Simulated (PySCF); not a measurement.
## Which orbitals make which state

Species: C6H7FO.
SMILES: `CCc1ccc(F)o1`

Method used: PySCF 2.14.0, density-fitted response routines, TDDFT wB97X-D/def2-SVPD, vertical, gas phase, core orbitals frozen in the response. Geometry: GFN2-xTB, one conformer, isolated molecule. Torsions of this conformer, `[CH3:1][CH2:2][c:3]1[cH:4][cH:5][c:6]([F:7])[o:8]1`: C1–C2–C3–C4 94°.

Orbital energies (eV): HOMO-3 -12.16, HOMO-2 -11.93, HOMO-1 -10.28, HOMO -8.15, LUMO 2.05, LUMO+1 2.36, LUMO+2 2.84.

Computed singlets:

```tsv
state	E (eV)	f
S1	6.14	0.233
S2	6.32	0.0033
S3	7.00	0.018
S4	7.11	0.015
S5	7.49	0.0055
S6	7.78	0.017
S7	8.12	0.033
S8	8.27	0.059
```

Which orbital pair leads each of S1, S2 and S3, and how does its energy difference Δε compare with the excitation energy?

| state | leading configuration | weight | Δε (eV) | E (eV) | E − Δε (eV) | f | other configurations |
| --- | --- | --- | --- | --- | --- | --- | --- |
| S1 | HOMO→LUMO | 0.86 | 10.20 | 6.14 | -4.06 | 0.233 | H→L+1 (8%) |
| S2 | HOMO→LUMO+1 | 0.78 | 10.51 | 6.32 | -4.18 | 0.0033 | H→L+2 (9%) |
| S3 | HOMO→LUMO+2 | 0.64 | 10.99 | 7.00 | -3.99 | 0.018 | – |

E − Δε runs from -4.18 to -3.99 eV. Among themselves, these states come in the order of their orbital differences.

H and L stand for HOMO and LUMO. The other states: S4 7.11 eV, f 0.015, H→L+5 (48%), H-1→L (21%), H→L+3 (9%); S5 7.49 eV, f 0.0055, H→L+3 (56%), H→L+4 (16%), H→L+5 (12%); S6 7.78 eV, f 0.017, H→L+4 (62%), H→L+3 (17%); S7 8.12 eV, f 0.033, H→L+6 (44%), H→L+8 (26%); S8 8.27 eV, f 0.059, H→L+8 (34%), H→L+6 (20%), H-1→L (15%).

Triplets (Tamm–Dancoff): T1 4.05 eV, H→L (69%), H→L+1 (20%); T2 5.44 eV, H→L+5 (60%), H-1→L (15%); T3 6.22 eV, H→L+1 (63%), H→L+2 (16%), H→L (11%).

Summed over the main configurations (up to three a state, each over 8%) of all 8 singlets, the electron leaves HOMO with weight 5.91 and HOMO-1 with weight 0.35.

Cost: the TDDFT wB97X-D/def2-SVPD run behind this (15 atoms in its input) took 96 s of wall time on one thread of Intel Xeon at 2.7 GHz, with a peak memory of 0.92 GiB. The host was shared with other jobs.
